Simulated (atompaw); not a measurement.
# Building the PAW (atompaw) potential for arsenic (PBE, scalar-relativistic).

arsenic (As), PAW, made with atompaw 4.2.0.5 (PBE, scalar-relativistic). Core [Ar], reference 3d10 4s2 4p1 (charge +2). Waves: 4s (bound): rc 1.30 bohr; 4s channel at 2.05 Ry: rc 1.90 bohr; 4p (bound): rc 1.90 bohr; 4p channel at 3.1 Ry: rc 1.90 bohr; 3d (bound): rc 0.70 bohr; 3d channel at -4.2 Ry: rc 0.70 bohr. Local part: vpsmatchnc scheme with l = 3 at -0.5 Ry, radius 1.45 bohr. Core correction: smooth core density matched at 1.55 bohr. Augmentation charge: besselshape compensation charge, radius 1.55 bohr; PAW radius 1.90 bohr; waves and projectors: custom rrkj gramschmidtortho.

All-electron outer shells of the reference configuration (PBE, scalar-relativistic, ld1.x):

```
shell  level (eV)  outermost node (bohr)  outermost maximum (bohr)
   3p     -155.03                   0.22                      0.52
   3d      -61.94                      –                      0.47
   4s      -33.45                   0.73                      1.57
   4p      -22.67                   0.77                      1.83
```

**Question.** Is a potential produced?

**Answer.** No. atompaw 4.2.0.5 stopped with "atompaw: The overlap operator has at least one negative eigenvalue!": the overlap operator built from these waves and projectors is not positive definite.

Cost: the atompaw run behind this lasted 2.4 s of wall time on one thread (processor not recorded).
